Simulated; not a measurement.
Cd(CN)2 (CdC2N2). Charge 0, multiplicity 1. Geometry r2SCAN-D4/def2-SVP; atoms count from 1.

Cartesian coordinates in Å:
```
Cd 0.005 0.005 0.001
C 1.174 -1.215 1.144
N 1.838 -1.918 1.797
C -1.170 1.220 -1.143
N -1.847 1.908 -1.799
```

In the def2 sets Cd takes a core potential; there is no spin–orbit coupling.

**Question.** Estimate the Mulliken populations from the PBE0/def2-TZVP orbitals of the program.

**Answer.** 
| atom | charge (e) | d electrons |
| --- | --- | --- |
| Cd1 | 0.80 | 9.89 |
| C2 | -0.38 | – |
| N3 | -0.02 | – |
| C4 | -0.38 | – |
| N5 | -0.02 | – |
Mulliken values depend strongly on the basis.

**Question.** And the Mayer bond orders between heavy atoms (over 0.3)?

**Answer.** Cd1–C2 0.80 (2.04 Å); Cd1–C4 0.80 (2.04 Å); C2–N3 2.89 (1.17 Å); C4–N5 2.89 (1.17 Å).
